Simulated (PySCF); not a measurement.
CH4F2SeSi, SMILES [SeH][Si](C)(F)F. Atoms are numbered in the order given.

```xyz
9

C     -2.0967    -0.8847     0.3600
Si    -0.7289     0.3401     0.1797
F     -0.6463     1.2174     1.5352
F     -1.0459     1.3777    -1.0170
Se     1.2912    -0.5293    -0.3351
H     -1.8801    -1.5913     1.1754
H     -3.0398    -0.3669     0.5943
H     -2.2259    -1.4571    -0.5698
H      1.2604    -1.3974     0.8534
```
Charge 0, spin multiplicity 1.

The structure is a stationary point at PBE0-D3(BJ)/def2-SVP. The structure was generated by enumeration, and PubChem lists no compound with its InChIKey, so it may never have been made. The values are those of a single conformer.

The numbers are results of PBE/def2-TZVP (PySCF), not measurements.

Atomic charges (e):

```json
[
 {"atom": "C1", "IAO": "-0.78", "meta-Löwdin": "-0.64", "Löwdin": "[?]", "Mulliken": "-0.46"},
 {"atom": "Si2", "IAO": "1.43", "meta-Löwdin": "1.28", "Löwdin": "-0.26", "Mulliken": "0.67"},
 {"atom": "F3", "IAO": "-0.51", "meta-Löwdin": "-0.48", "Löwdin": "[?]", "Mulliken": "-0.27"},
 {"atom": "F4", "IAO": "-0.51", "meta-Löwdin": "-0.47", "Löwdin": "[?]", "Mulliken": "-0.27"},
 {"atom": "Se5", "IAO": "-0.23", "meta-Löwdin": "-0.23", "Löwdin": "[?]", "Mulliken": "-0.23"},
 {"atom": "H6", "IAO": "0.18", "meta-Löwdin": "0.15", "Löwdin": "0.14", "Mulliken": "0.14"},
 {"atom": "H7", "IAO": "0.18", "meta-Löwdin": "0.15", "Löwdin": "0.14", "Mulliken": "0.15"},
 {"atom": "H8", "IAO": "0.18", "meta-Löwdin": "0.15", "Löwdin": "0.14", "Mulliken": "0.15"},
 {"atom": "H9", "IAO": "0.07", "meta-Löwdin": "0.08", "Löwdin": "0.06", "Mulliken": "0.13"}
]
```

Problem. Some entries are withheld; supply them. (The exact figures need the calculation; the answer reports its results.)

Solution. 
- C1, Löwdin: -0.44
- F3, Löwdin: 0.03
- F4, Löwdin: 0.04
- Se5, Löwdin: 0.14

Problem. Give the Mayer and Wiberg (Löwdin basis) orders of the bonds. (An estimate is asked for; the answer gives what the named calculation found.)

Solution. 
```csv
bond,Mayer,Wiberg
C1–Si2,1.02,1.23
Si2–F3,1.15,1.72
Si2–F4,1.14,1.72
Si2–Se5,1.17,1.59
C1–H6,0.93,0.89
C1–H7,0.93,0.89
C1–H8,0.93,0.89
Se5–H9,0.94,1.00
```
